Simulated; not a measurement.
```yaml
crystal:
  periodic: [false, false, false]
  atoms:
    - {symbol: C, position_ang: [-0.060988, 2.007392, -0.790875]}
    - {symbol: N, position_ang: [0.228357, 0.891185, -0.330708]}
    - {symbol: Al, position_ang: [0.677888, -0.670063, 0.323902]}
    - {symbol: N, position_ang: [-0.582347, -1.861172, 0.659227]}
    - {symbol: H, position_ang: [-0.287068, 2.876243, -0.150080]}
    - {symbol: H, position_ang: [-0.113189, 2.210562, -1.873750]}
    - {symbol: H, position_ang: [2.194999, -0.989969, 0.602579]}
    - {symbol: H, position_ang: [-1.569037, -1.733394, 0.508512]}
    - {symbol: H, position_ang: [-0.400114, -2.777184, 1.034193]}
basis:
  gaussian: {orbitals: def2-TZVPP, point_charges: [{charge: 0.50, position_ang: [6.027, -0.116, -0.658]}]}
hamiltonian: {xc: {name: HF}}
correlation: {method: mp2, frozen_orbitals: {C: 9}}
scf: {lower_state_search: off}
output: {forces: true}
```

```sh
$ dft run in.yaml --threads 2 --pin off --events-out ev --progress --plain --max-ram 4352MiB
```

It prints (some lines left out):

```
Functional definition: HF
  name "HF"
  cite "Fock, Z. Phys. 61, 126 (1930) doi:10.1007/BF01340294"
  parent pbe
  exchange = exact_x
  correlation = 0
these checks for a lower state are left out or cut short: starts, cluster_reference, orbital_swaps, neighbouring_geometries, increment
Error: "frozen_orbitals" has no count for N
```

Something in this input is off. What?

Frozen orbitals are typed for one element alone, and the program wants a count for each. The input was rejected before any iteration.
